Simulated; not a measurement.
Reaction (formal exchange of groups at a Mg–O bond): `C[CH2][Mg][O]C` + `C=C(O)C=N` → `C[CH2][Mg][OH]` + `C=C(C=N)OC`

Program: an electronic-structure code. Geometries: PBE0-D4/def2-TZVP. ΔE: electronic, gas phase. CCSD(T)/CBS is the MP2 limit (def2-TZVPP, def2-QZVPP) plus CCSD(T) − MP2 in def2-TZVPP, frozen cores. DFT in def2-TZVPP. For Mg outer-core shells are correlated without core-valence functions, which leaves a few kJ/mol of doubt a bond. Each species was taken in one conformer, which may not be the lowest.

(1) Is it downhill or uphill in electronic energy at CCSD(T)/CBS, and by how much? (An estimate is asked.)

(2) What do these levels give: PBE-D4, BLYP-D4, B97M-V, PBE0-D4, r2SCANh-D4, MP2/def2-QZVPP? (Best estimate.)

Largest T1 diagnostic among the species: 0.013.

Answers

(1) The program gave: Uphill: ΔE = +19.7 kJ/mol.

(2) The program gave: PBE-D4 32.4, BLYP-D4 26.0, B97M-V 27.9, PBE0-D4 29.0, r2SCANh-D4 28.1, MP2/def2-QZVPP 19.3 kJ/mol.

From BLYP to BHLYP (50 % exact exchange), in def2-TZVPP and without D4, ΔE moves by −7.3 kJ/mol. The D4 term adds −5.1 kJ/mol with B3LYP and −3.1 kJ/mol with PBE0; it sums over pairs of atoms, weighted by their polarisabilities, and B3LYP, whose exchange is more repulsive, gets the larger term. Leaving LDA and LC-ωPBE aside and taking each functional with its dispersion term where it has one, the values, not all of them listed here, spread over 11.3 kJ/mol, from ωB97X-V to PBE-D4. LDA lies +4.9 kJ/mol from PBE without D4.

B3LYP here is the variant with VWN-RPA as its local correlation; programs differ in this.

Wall-clock times of runs on species here (10 to 13 atoms): BLYP-D4/def2-TZVPP single point (4 runs), 1.4 to 2.8 s each; LC-wPBE/def2-TZVPP single point (3 runs), 1.7 to 3.4 s each; PBE0-D4/def2-TZVP relaxation (4 runs), 26 to 50 s each; CCSD(T)/def2-TZVPP single point (4 runs), 74 s to 6.1 min each. They ran on 2 to 4 threads of Arm Neoverse V1 or Arm Neoverse V2. The hosts were shared, so the times are rough. The program was a development build.
